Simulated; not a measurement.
A structure relaxed at PBE0-D4/def2-TZVP, charge 0, multiplicity 1:

```tsv
atom	x (Å)	y (Å)	z (Å)
O1	2.175	0.658	0.452
C2	1.090	0.205	0.383
O3	0.345	-0.637	1.002
Ge4	-0.665	0.103	-0.520
H5	-1.035	-1.098	-1.402
H6	-1.910	0.768	0.084
```

**Question.** Give its formula and SMILES.

**Answer.** CH2GeO2, `O=[C]1[O][GeH2]1`.

**Question.** Point group (tolerance 0.08 Å, 0.16 Å for H)?

**Answer.** Cs.

**Question.** Summarise the bond lengths by kind.

**Answer.** 2 × C–O 1.177 to 1.284 Å; 1 × C–Ge 1.976 Å; 1 × Ge–O 1.970 Å; 2 × Ge–H 1.536 Å.

Computed with an electronic-structure code.

Wall times of runs on this molecule (6 atoms): PBE0-D4/def2-TZVP relaxation, 68 s; PBE0-D4/def2-TZVP vibrational analysis, 3.4 min. They ran on 2 threads of Intel Xeon at 2.5 GHz. The hosts were shared, and the program was a development build.
